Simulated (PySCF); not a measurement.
PySCF was given this input:
```python
from pyscf import gto, scf, dft

mol = gto.Mole()
mol.atom = '''
    O     0.27072050    1.36772334    0.29549794
    C     0.04488607    0.20973333    0.02348629
    N     0.96013720   -0.72190673   -0.26587814
    C    -1.27089401   -0.45862997   -0.06778116
    H     0.94543486   -1.76527340   -0.36665275
    H    -1.63726814   -1.32893582   -0.26460014
    H    -2.22093373    0.34597238    0.13784326
    H     1.89609689   -0.44145244    0.03047420
'''
mol.basis = 'sto-3g'
mol.spin = 1
mol.verbose = 3
mol.build()

mf = dft.UKS(mol)
mf.xc = 'tpss'
mf.kernel()
g = mf.nuc_grad_method()
grad = g.kernel()
```

**Question.** What is the computed number of basis functions (PySCF with TPSS/STO-3G, gradient)?

**Answer.** 24

**Question.** What dipole moment does TPSS/STO-3G, gradient give?

**Answer.** 2.82 D

**Question.** What total energy does TPSS/STO-3G, gradient give?

**Answer.** -205.7898 Eh

These values belong to the state on which the SCF converged, which isn't shown to be the lowest.

**Question.** Roughly what does it cost on one core?

**Answer.** roughly 17 core-seconds.
